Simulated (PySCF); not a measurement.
**AtBr: energy against distance**

Set-up: PySCF, spin-free X2C with a Gaussian nucleus, basis sets At x2c-TZVPPall, Br x2c-TZVPPall. Energies in eV from At + Br in their ground configurations at the same level. State: singlet, closed shell.

```tsv
R (Å)	PBE0	r²SCAN
2.203	-0.818	-0.807
2.306	-1.575	-1.575
2.408	-1.973	-1.985
2.485	-2.106	-2.128
2.562	-2.137	-2.170
2.639	-2.093	-2.137
2.741	-1.954	-2.014
2.869	-1.699	-1.779
3.023	-1.336	-1.440
3.228	-0.833	-0.969
```

Q: Put a parabola through the three lowest points of the PBE0 curve and estimate Re, k and ωe (reduced mass 57.36 u; 1 eV/Å² = 0.16022 mdyn/Å; ωe = 1302.8·√(k/μ) cm⁻¹).

A: Through R = 2.485, 2.562, 2.639 Å the second-order coefficient is 6.32 eV/Å², so Re ≈ 2.555 Å, k ≈ 2.03 mdyn/Å and ωe ≈ 245 cm⁻¹. A polynomial fit of higher order to the unrounded PBE0 energies gives Re = 2.552 Å, k = 2.10 mdyn/Å, ωe = 249 cm⁻¹; anharmonicity and rounding make the difference.

The higher-order fit for each curve: PBE0: Re = 2.552 Å, ωe = 249 cm⁻¹, De = 2.14 eV; r²SCAN: Re = 2.563 Å, ωe = 243 cm⁻¹, De = 2.17 eV.

These are scalar-relativistic numbers at best; spin–orbit coupling would shift them, the dissociation energy most.
